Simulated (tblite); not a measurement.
Start geometry of `C=Cc1c([O])cccc1F` [radical] from a force field or distance geometry (Å):
```
atom  x, y, z in Å
C1     2.8498   -0.0118    0.0736
C2     1.7451    0.7083   -0.0481
C3     0.3942    0.2354   -0.0164
C4    -0.0299   -1.0491    0.1133
O5     0.8851   -2.0782    0.2735
C6    -1.3749   -1.4243    0.1269
C7    -2.3615   -0.4848   -0.0106
C8    -1.9642    0.8315   -0.1469
C9    -0.6279    1.1892   -0.1577
F10   -0.3757    2.5073   -0.3024
H11    2.9106   -1.0728    0.1998
H12    3.8076    0.5174    0.0395
H13    1.8890    1.7889   -0.1520
H14   -1.6157   -2.4895    0.2456
H15   -3.4034   -0.7705    0.0020
H16   -2.7357    1.6121   -0.2514
```

Question: What comes out of this run: GFN2-xTB geometry optimisation, gas phase (tblite)?

Answer: 
```
atom  x, y, z in Å
C1     2.8610    0.0039    0.0722
C2     1.7537    0.7536   -0.0422
C3     0.4003    0.2776   -0.0220
C4     0.0388   -1.1443    0.1337
O5     0.8755   -2.0393    0.2613
C6    -1.3810   -1.4553    0.1317
C7    -2.3396   -0.5021   -0.0035
C8    -1.9807    0.8480   -0.1501
C9    -0.6463    1.1909   -0.1553
F10   -0.3455    2.5017   -0.2997
H11    2.8100   -1.0638    0.1933
H12    3.8364    0.4599    0.0452
H13    1.8557    1.8263   -0.1632
H14   -1.6324   -2.4987    0.2454
H15   -3.3860   -0.7677    0.0001
H16   -2.7275    1.6182   -0.2584
```

The energy falls by 74.1 kJ/mol over 28 L-BFGS steps, the largest force on an atom goes from 7.71 to 0.008 eV/Å, and the atoms move by 0.051 Å rms after alignment. The bond that changes most is C4–O5 (ends: carbon bonded to 2 C and O; oxygen bonded to C), which shortens by 0.154 Å. Bonds longer at the end by more than 0.005 Å: 5 of 16; shorter: 8. Among the angles that change most is C3–C4–C6, from 123.7° to 116.4°. Rotational constants go from 1856, 1465, 818.5 to 1832, 1470, 815.6 MHz. The orientation of the end geometry is arbitrary; only internal coordinates are fixed.

Time: 0.19 s wall. Hardware: one thread, AMD EPYC 7R43 (x86_64), no GPU, shared host with 256 logical CPUs at a one-minute load of 57.

GFN2-xTB frequencies show an imaginary mode (40i cm⁻¹), so the point is no minimum at that level. 2 starts were optimised and ended at 0.00 and 0.02 kcal/mol (GFN2-xTB); the lowest of these is shown.

One conformer stands for the species.

These are computed values.
